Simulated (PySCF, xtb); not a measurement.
Al2(mu-NH2)2(F)4 (Al2F4H4N2), SMILES [NH2][Al]([F])[F].[NH2][Al]([F])[F] (of the two monomers; the molecule is their bridged dimer), neutral, multiplicity 1. The values are those of a single conformer.

Harmonic wavenumbers (cm⁻¹) from GFN2-xTB (xtb) at its own minimum, in rising order: 42, 80, 123, 125, 133, 145, 185, 191, 197, 304, 374, 428, 465, 491, 534, 568, 580, 616, 696, 741, 783, 814, 873, 887, 1422, 1429, 3316, 3321, 3334, 3340.

Question: What does PBE-D3(BJ)/def2-SVP run with PySCF 2.14.0 give at its own minimum? (The exact figures need the calculation; the answer reports its results.)

Answer: 47, 99, 124, 155, 187, 216, 217, 218, 245, 367, 486, 515, 527, 593, 634, 639, 740, 740, 767, 791, 809, 844, 937, 937, 1491, 1502, 3422, 3423, 3496, 3497. Paired by order, the mean absolute difference is 71 cm⁻¹ and the zero-point energies are 37.9 and 41.0 kcal/mol.
